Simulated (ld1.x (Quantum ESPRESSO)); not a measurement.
Building the TM semilocal potential for Am (Z = 95) (BP86, scalar-relativistic).

ld1.x (Quantum ESPRESSO) 7.5 input, shortened:

```
&input
   title='Am', zed=95., rel=1, dft='BP', iswitch=3,
   config='[Rn] 5f6 6d0 7s0 7p0'
 /
 &inputp
   pseudotype=1, tm=.true., lloc=0,
   nlcc=.false.
 /
3
6P  2  1   6.00   0.00  2.30  2.30  0.0
6D  3  2   0.00   0.00  3.75  3.75  0.0
6S  1  0   2.00   0.00  2.50  2.50  0.0
 &test
   configts(1)='6s2 6p6 6d0 7s0 7p0'
 /
```

All-electron outer shells of the reference configuration (BP86, scalar-relativistic, ld1.x):

```tsv
shell	level (eV)	outermost node (bohr)	outermost maximum (bohr)
6s	-77.86	0.73	1.26
6p	-48.82	0.83	1.50
5f	-29.63	0.41	0.95
6d	-22.94	1.00	2.08
7s	-22.68	1.61	2.85
7p	-16.14	1.98	3.61
```

(1) Estimate the cutoffs (Ry, on a coarse ladder) from which the occupation-weighted sum of valence levels, in a spherical-Bessel basis at the reference potential, stays within 10 and 1 mRy of its value at 400 Ry.

(2) Which valence shell sets the plane-wave cutoff?

Answers

(1) 25 Ry and 45 Ry.

(2) 6p: its level needs 25 Ry to come within 1 mRy, against 18 Ry for 6s.

Its largest configuration-test error is +10066 meV (6s1 6p6 6d1 7s2 7p0), which is poor. 2 of 7 tests not solved or not reliable. Not counted: 6s2 6p6 6d1 7s0 7p2 (an occupied level unbound or not found, printed error -17.2 eV); 6s2 6p6 6d1 7s0 7p1 (an occupied level unbound or not found, printed error -2.0 eV).

Timing: the run behind this took 9.8 s on one thread (processor not recorded).
